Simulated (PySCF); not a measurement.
# AtSe and its ions

PBE0; At cc-pVDZ-PP with ECP60, Se cc-pVDZ-PP with ECP10; scalar-relativistic core potentials (PySCF 2.14). Neutral (UKS): doublet (π ↑), Re = 2.560 Å, ωe = 241 cm⁻¹, De = 2.02 eV, HOMO -6.30 eV, LUMO -4.30 eV.

AtSe⁺ (UKS): triplet (π ↑↑), Re = 2.464 Å, ωe = 281 cm⁻¹. The energies at the minima are -635.62302 hartree for AtSe and -635.31253 for AtSe⁺.

**Question.** Work out the adiabatic ionisation energy, without and with harmonic zero-point energies (1 hartree = 27.2114 eV, 1 eV = 8065.5 cm⁻¹), and the change of the bond length.

**Answer.** At PBE0: 0.31049 hartree = 8.449 eV between the minima; the zero-point term (281.0 − 241.0)/2 cm⁻¹ = +0.002 eV makes it 8.451 eV. Re changes by -9.6 pm against the neutral. The electron leaves a π orbital, and the shorter bond of the ion fits an antibonding orbital, or a change in how ionic the bond is.

Spin–orbit coupling is left out, which matters for elements this heavy, above all for dissociation energies. States were picked by a PBE0 search and need not be the measured ground states.
